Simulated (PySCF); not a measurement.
One of the candidates below gave these computed data.

All candidates are C3H8O3Si.

* 13C NMR: chemical shifts (computed TMS as zero) by class: 213.1 (1 C), 70.6 (1 C), 51.2 (1 C) ppm [GIAO PBE0/pcSseg-1]
* UV, first state: lowest singlet excitation: 4.27 eV (291 nm, f = 0.000) [TDDFT PBE0/def2-SVPD]
* Polarisability: 71.9 au [PBE0/def2-SVPD]
* UV, strongest line: among the 6 lowest singlet transitions: S3 at 6.78 eV (183 nm, f = 0.011) [TDDFT PBE0/def2-SVPD]
* NMR, other nuclei: isotropic shieldings of nuclei other than C and H, by class: -364 (1 O), 303 (1 O), 322 (1 O), 382 (1 Si) ppm [GIAO PBE0/pcSseg-1]
* Rotational structure: rotational constants A, B, C: 6.046, 0.870, 0.788 GHz [GFN2-xTB]
* Triplet: lowest triplet excitation (Tamm–Dancoff): 3.63 eV [TDA PBE0/def2-SVPD]

Gas-phase values; electronic properties from PySCF, density fitting. Levels stand in brackets. One conformer (not necessarily the lowest) at the GFN2-xTB geometry, without solvent, vibrations or thermal averaging. Each NMR value is the plain mean over a class of atoms that symmetry, rotation or inversion makes alike.

Question: Which candidate is it?
A. `CO[SiH]1OCCO1`
B. `O[Si](O)(O)C1CC1`
C. `CO[SiH2]OCC=O`

Answer: C. It is `CO[SiH2]OCC=O`. Numbering: `[CH3:1][O:2][SiH2:3][O:4][CH2:5][CH:6]=[O:7]`. Its formula, C3H8O3Si, gives 1 degree of unsaturation: 0 rings and 1 π bond in the structure found. 3 carbons fall into 3 classes; from least to most shielded: aldehyde carbon [C6] (213.1 ppm), sp3 carbon bound to oxygen [C5] (70.6 ppm), methoxy carbon [C1] (51.2 ppm). The other shieldings belong to: -364 ppm, aldehyde oxygen [O7]; 303 ppm, silyl ether oxygen [O4]; 322 ppm, silyl ether oxygen [O2]; 382 ppm, oxygen-bound silicon [Si3]. S1 is mainly HOMO→LUMO (weight 0.98); the largest Löwdin shares of the orbital it empties are 0.56 on the aldehyde oxygen, 0.17 on the aldehyde carbon, 0.11 on the sp3 carbon bound to oxygen and 0.09 on the formyl hydrogen, of the orbital it fills 0.43 on the aldehyde carbon, 0.33 on the aldehyde oxygen, 0.10 on the sp3 carbon bound to oxygen and 0.06 on the formyl hydrogen. The optimised geometry has point group C1 and is an asymmetric top.

The others, at the same levels:
- `CO[SiH]1OCCO1` fails: it has 2 carbon classes against 3; its computed 13C shifts are 64.3 (2 C), 51.3 (1 C) ppm, lowest singlet excitation is 7.29 eV (170 nm, f = 0.000) (against 4.27 eV) and lowest triplet excitation (Tamm–Dancoff) is 7.11 eV (against 3.63 eV).
- `O[Si](O)(O)C1CC1` fails: it has 2 carbon classes against 3; its computed 13C shifts are 1.8 (2 C), -1.8 (1 C) ppm, rotational constant A is 3.376 GHz (against 6.046 GHz) and smallest rotational constant is 1.515 GHz (against 0.788 GHz).

Each candidate is one conformer, not necessarily the lowest. The conformers computed, where there is a choice (atom-mapped SMILES and torsion angles):
- `[CH3:1][O:2][SiH2:3][O:4][CH2:5][CH:6]=[O:7]`: C1–O2–Si3–O4 177°, O2–Si3–O4–C5 46°, Si3–O4–C5–C6 -168°, O4–C5–C6–O7 -177°
- `[OH:1][Si:2]([OH:3])([OH:4])[CH:5]1[CH2:6][CH2:7]1`: O1–Si2–C5–C6 155°, H–O1–Si2–O3 -39°, H–O3–Si2–O1 -163°, H–O4–Si2–O1 -37°

The conformers of `CO[SiH]1OCCO1` aren't listed.

Cost: 6 timed runs behind this (inputs of 15 atoms) took 20 to 47 s of wall time each (median 32 s), on one thread of various AMD EPYC, Arm Neoverse and Intel Xeon processors. Of these: TDDFT PBE0/def2-SVPD (2 runs), 30 to 37 s each; PBE0/pcSseg-1 NMR shielding (3 runs), 20 to 47 s each. The times give a sense of scale, and aren't a controlled comparison. The hosts were shared, so the times are rough.
